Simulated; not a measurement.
**What each rung costs, and what it gives**

Saddle point of C2H11NSi, singlet (C₂H₉NSi (CN[SiH2]C) + H₂ → CH₆Si ([CH3][SiH3]) + CH₅N ([CH3][NH2]); bonds formed: Si1–H8, N2–H7; bonds broken: Si1–N2, H7–H8), PBE0-D4/def2-TZVP structure:

Si1  (-0.580, 0.550, 0.258)
N2  (0.511, -0.745, -0.542)
C3  (0.703, -0.596, -1.982)
H4  (-0.567, 1.873, -0.412)
H5  (-1.868, -0.041, -0.294)
C6  (-0.807, 0.398, 2.107)
H7  (1.281, -0.096, 0.091)
H8  (1.274, 0.934, 0.642)
H9  (0.295, -1.700, -0.273)
H10  (-0.246, -0.650, -2.519)
H11  (1.152, 0.383, -2.164)
H12  (1.379, -1.361, -2.368)
H13  (-0.356, -0.537, 2.454)
H14  (-0.305, 1.211, 2.630)
H15  (-1.867, 0.377, 2.372)
(Å)

Barriers are electronic and count from the start structure reached by relaxing down the imaginary mode.

Program: an electronic-structure code. Basis: as named in each row. Cores are frozen in the correlated methods. B3LYP uses VWN-RPA correlation. Extrapolation: Hartree–Fock as exp(−7.88 √X), correlation as X^−2.97.

Times are rough, for one single point on 8 threads of a shared host (Intel Xeon 6975P-C).

The estimate by CCSD(T) at an estimated basis limit (MP2 extrapolated from triple and quadruple zeta, plus CCSD(T) − MP2 in triple zeta) is 198.9 kJ/mol.

```tsv
method	basis	time (s)	barrier (kJ/mol)	method less estimate
HF	STO-3G	under 1	372.7	173.8
PBE-D4	STO-3G	under 1	220.5	21.7
SPW92	def2-SVP	under 1	122.1	-76.8
B3LYP-D4	6-31G	under 1	190.7	-8.1
PBE-D4	def2-SVP	under 1	155.6	-43.2
PBE0-D4	def2-SVP	under 1	169.2	-29.6
SPW92	def2-TZVPP	under 1	129.7	-69.2
PBE-D4	def2-TZVPP	under 1	163.5	-35.3
BLYP-D4	def2-TZVPP	under 1	185.1	-13.7
BHLYP-D4	def2-TZVPP	under 1	208.3	9.5
B3LYP-D4	def2-TZVPP	under 1	193.2	-5.6
wB97M-V	def2-SVP	1	181.2	-17.6
PBE0-D4	def2-TZVPP	1	175.5	-23.3
r2SCAN-D4	def2-TZVPP	1	178.1	-20.8
CAM-B3LYP-D4	def2-TZVPP	1	196.2	-2.7
CCSD(T)	def2-SVP	1	200.2	1.4
r2SCAN0-D4	def2-TZVPP	1	185.4	-13.5
PBE-QIDH	def2-TZVPP	2	189.9	-8.9
B2PLYP	def2-TZVPP	2	201.2	2.4
RPA on PBE	def2-TZVPP	2	199.9	1.1
B97M-V	def2-TZVPP	2	179.8	-19.0
wB97X-V	def2-TZVPP	2	195.3	-3.5
wB97M-V	def2-TZVPP	2	192.0	-6.9
MP2	def2-QZVPP	8	199.8	0.9
CCSD(T)	def2-TZVPP	27	198.9	0.0
```

All methods are single points on the PBE0-D4 structures.

No T1 diagnostic of these runs exceeds 0.011.

Labels in which every atom is bracketed show which atoms are joined, not bond orders.
